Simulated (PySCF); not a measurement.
# Substituent effects on heavy-element NMR

GIAO PBE0/pcSseg-1 with x2c-TZVPall-2c (s decontracted) on the heavy atoms, X2C, PBE0-D3(BJ)/def2-SVP geometries, gas phase, PySCF. M is the heaviest atom of each compound, L the lightest kind of atom bonded to it; the spin change is spin–orbit less spin-free X2C; one conformer each, equivalent atoms averaged; a dash stands where the basis or a missing run makes a value unusable.

Known, with spin–orbit coupling:
```tsv
compound	M	σ(M), ppm	δ(M), ppm (reference)	L	σ(L), ppm	spin change at L, ppm	size of Vzz(M), au
Pd(PH3)(CO)3	Pd	1251	-3094 (PdCl6(2-))	C	-16.7	+4.4	0.71
```

Problem. Fill in the table for: Pd(PH3)2(CO)2.

Solution. 
| compound | M | σ(M), ppm | δ(M), ppm (reference) | L | σ(L), ppm | spin change at L, ppm | size of Vzz(M), au |
| --- | --- | --- | --- | --- | --- | --- | --- |
| Pd(PH3)2(CO)2 | Pd | 1240 | -3083 (PdCl6(2-)) | C | -18.8 | +4.2 | 0.76 |

Timing: 4 timed runs behind this (inputs of 11 to 13 atoms) took 82 s to 7 min of wall time each, on one thread of Intel Xeon Platinum 8488C. The hosts were shared with other jobs, which can slow a run.
